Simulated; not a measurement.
Species: Ac II. Configuration: [Rn] 7s2.

Method: scalar-relativistic Kohn-Sham, LDA (Slater exchange, VWN5 correlation), spin-polarised, spherical densities, finite nucleus; Fermi nuclear charge, rms radius 5.6697 fm; computed with a radial shooting solver on a logarithmic mesh with Libxc functionals.

Energy parts (hartree):
| part | energy |
|---|---|
| total | -25678.3015 |
| kinetic | 29766.2959 |
| electron-nucleus | -64624.0137 |
| Hartree | 9610.9411 |
| exchange-correlation | -431.5248 |

Orbitals (lengths in bohr, moments of r in powers of bohr; <r^-3> diverges for s and p1/2; r(max) is where P^2 peaks):
orbital,occ.,eigenvalue (hartree),r(max),<r^-3>
1s,2,-3929.114,0.008625,-
2s,2,-725.7086,0.05084,-
2p,6,-610.1145,0.04304,41270
3s,2,-181.1674,0.1436,-
3p,6,-148.7786,0.1455,9878
3d,10,-119.0890,0.1187,1131
4s,2,-45.17904,0.3205,-
4p,6,-34.57698,0.3410,2550
4d,10,-23.38301,0.3447,263.9
4f,14,-11.33104,0.3016,57.71
5s,2,-9.91358,0.6736,-
5p,6,-6.70098,0.7482,575.1
5d,10,-3.21203,0.8573,46.79
6s,2,-1.75985,1.458,-
6p,6,-0.99996,1.742,91.52
6d,0,-0.30875,2.538,3.777
7s,2,-0.34786,3.520,-
7p,0,-0.20788,4.558,12.20

The highest occupied level is 7s at -9.466 eV. The density falls to 0.001 e/bohr^3 at r = 5.13 bohr. Summed over all electrons, <r^2> = 87.16 bohr^2, which gives a Langevin (diamagnetic) susceptibility term of -69 x 10^-6 cm^3/mol. The electron density at the nucleus is 5.287e+06 e/bohr^3 (large components only).

Run time: the calculation behind this needed 24 s of wall time on one thread (processor not recorded).
